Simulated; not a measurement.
The numbers below are computed, except where a source is named.
Tb+, 64 electrons, occupied as [Kr] 4d10 4f9 5s1 5p6 6s1 5f1 (not the ground configuration).

Level of theory: non-relativistic Kohn-Sham, LDA (Slater exchange, VWN5 correlation), spin-polarised, spherical densities, point nucleus; open shells are filled with parallel spins first (spin-orbit coupling, left out, can overturn this in heavy ions); relativity is left out, which matters for an element this heavy (a radial shooting solver on a logarithmic mesh with Libxc functionals).

Energy parts (hartree):
total: -11221.1189
kinetic: 11216.4459
electron-nucleus: -26624.4219
Hartree: 4425.5648
exchange-correlation: -238.7078

Orbitals (lengths in bohr, moments of r in powers of bohr; r(max) is where P^2 peaks; r(90%) holds 90 % of the orbital's charge):
1s up: occ. 1; eigenvalue (hartree) -1785.920; r(90%) 0.0415; r(max) 0.01548
1s down: occ. 1; eigenvalue (hartree) -1785.916; r(90%) 0.0415; r(max) 0.01548
2s up: occ. 1; eigenvalue (hartree) -285.6973; r(90%) 0.152; r(max) 0.08477
2s down: occ. 1; eigenvalue (hartree) -285.6903; r(90%) 0.152; r(max) 0.08477
2p up: occ. 3; eigenvalue (hartree) -272.1681; r(90%) 0.136; r(max) 0.06593
2p down: occ. 3; eigenvalue (hartree) -272.1627; r(90%) 0.136; r(max) 0.06593
3s up: occ. 1; eigenvalue (hartree) -63.45575; r(90%) 0.374; r(max) 0.2358
3s down: occ. 1; eigenvalue (hartree) -63.36476; r(90%) 0.374; r(max) 0.2358
3p up: occ. 3; eigenvalue (hartree) -57.38633; r(90%) 0.367; r(max) 0.2231
3p down: occ. 3; eigenvalue (hartree) -57.30264; r(90%) 0.366; r(max) 0.2230
3d up: occ. 5; eigenvalue (hartree) -46.03617; r(90%) 0.338; r(max) 0.1777
3d down: occ. 5; eigenvalue (hartree) -45.97371; r(90%) 0.338; r(max) 0.1776
4s up: occ. 1; eigenvalue (hartree) -12.76857; r(90%) 0.830; r(max) 0.5374
4s down: occ. 1; eigenvalue (hartree) -12.60493; r(90%) 0.830; r(max) 0.5374
4p up: occ. 3; eigenvalue (hartree) -10.38404; r(90%) 0.860; r(max) 0.5421
4p down: occ. 3; eigenvalue (hartree) -10.22104; r(90%) 0.860; r(max) 0.5421
4d up: occ. 5; eigenvalue (hartree) -6.11650; r(90%) 0.940; r(max) 0.5480
4d down: occ. 5; eigenvalue (hartree) -5.95459; r(90%) 0.941; r(max) 0.5480
4f up: occ. 7; eigenvalue (hartree) -0.89429; r(90%) 1.40; r(max) 0.5433
4f down: occ. 2; eigenvalue (hartree) -0.74219; r(90%) 1.45; r(max) 0.5451
5s up: occ. 1; eigenvalue (hartree) -2.10670; r(90%) 2.00; r(max) 1.254
5s down: occ. 0; eigenvalue (hartree) -2.00502; r(90%) 2.03; r(max) 1.264
5p up: occ. 3; eigenvalue (hartree) -1.45421; r(90%) 2.27; r(max) 1.365
5p down: occ. 3; eigenvalue (hartree) -1.36657; r(90%) 2.31; r(max) 1.382
5d up: occ. 0; eigenvalue (hartree) -0.53040; r(90%) 3.44; r(max) 1.802
5d down: occ. 0; eigenvalue (hartree) -0.47277; r(90%) 3.52; r(max) 1.849
5f up: occ. 1; eigenvalue (hartree) -0.09882; r(90%) 10.9; r(max) 6.331
5f down: occ. 0; eigenvalue (hartree) -0.07977; r(90%) 12.5; r(max) 7.490
6s up: occ. 1; eigenvalue (hartree) -0.45601; r(90%) 5.03; r(max) 3.162
6s down: occ. 0; eigenvalue (hartree) -0.40918; r(90%) 5.15; r(max) 3.197
6p up: occ. 0; eigenvalue (hartree) -0.32082; r(90%) 6.04; r(max) 3.736
6p down: occ. 0; eigenvalue (hartree) -0.27872; r(90%) 6.33; r(max) 3.840
6f up: occ. 0; eigenvalue (hartree) -0.04422; r(90%) 20.5; r(max) 14.08
6f down: occ. 0; eigenvalue (hartree) -0.03721; r(90%) 23.4; r(max) 16.09
7s up: occ. 0; eigenvalue (hartree) -0.16601; r(90%) 10.4; r(max) 7.154
7s down: occ. 0; eigenvalue (hartree) -0.14685; r(90%) 11.0; r(max) 7.495

The highest occupied level is 5f up at -2.689 eV. The configuration is held as typed, so some empty levels lie below it. The density falls to 0.001 e/bohr^3 at r = 4.75 bohr. The electron density at the nucleus is 1.952e+05 e/bohr^3. Spin moment in Bohr magnetons: 8.

The run behind this took 0.29 s of wall time on one thread (processor not recorded).
